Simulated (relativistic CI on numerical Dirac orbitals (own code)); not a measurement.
# Sensitivity of the levels of Lv79+ to α and to the nuclear radius

Method of calculation: Dirac-Coulomb-Breit CI, separate exchange-only KLI orbitals for each configuration, derivatives by finite differences, unscaled Slater integrals, QED left out (own radial code, finite nucleus).

Configuration list (outside the closed core [Ar] 3d10): 4s2 4p6 4d, 4s2 4p6 4f, 4s2 4p5 4d2, 4s2 4p4 4d3, 4s2 4p5 4d 4f, 4s 4p6 4d2, 4s2 4p5 4f2, 4s 4p6 4d 4f. Levels of other configurations are missing.

With x = (α/α₀)² − 1 an excitation energy changes as ω = ω₀ + qx; K = 2q/ω₀ is the relative enhancement. Terms are leading LS components, so labels can repeat. The field-shift factor is F = δν/δ⟨r²⟩ for the transition from the lowest level.

Lowest level 4s2 4p6 4d 2D_3/2.

```
               Level  ω₀ (cm⁻¹)   q (cm⁻¹)  F (GHz/fm²)
   4s2 4p6 4d 2D_5/2    1571505   1.66e+06          628
 4s2 4p5 4d2 4D°_3/2    2613281     251800          777
 4s2 4p5 4d2 4D°_1/2    2656967     272000          796
 4s2 4p5 4d2 4F°_5/2    2674018     256600          778
 4s2 4p5 4d2 2G°_7/2    2683603     247900          762
 4s2 4p5 4d2 2P°_3/2    2823431     266700          794
 4s2 4p5 4d2 4D°_5/2    4133191  1.902e+06         1410
 4s2 4p5 4d2 4G°_9/2    4177269  1.901e+06         1390
 4s2 4p5 4d2 4F°_7/2    4196662  1.908e+06         1410
 4s2 4p5 4d2 4D°_3/2    4230843  1.912e+06         1430
 4s2 4p5 4d2 4P°_5/2    4234150  1.909e+06         1420
4s2 4p5 4d2 2H°_11/2    4245939  1.898e+06         1390
 4s2 4p5 4d2 2G°_7/2    4255623  1.902e+06         1420
```

At this charge energies of transitions that change n are usually good to better than 1 %, and those within a shell (Δn = 0) to a few per cent.

Task: Which transition from the lowest level has the largest |K|?

Result: 4s2 4p6 4d 2D_5/2 at 1571505 cm⁻¹, K = 2.11.
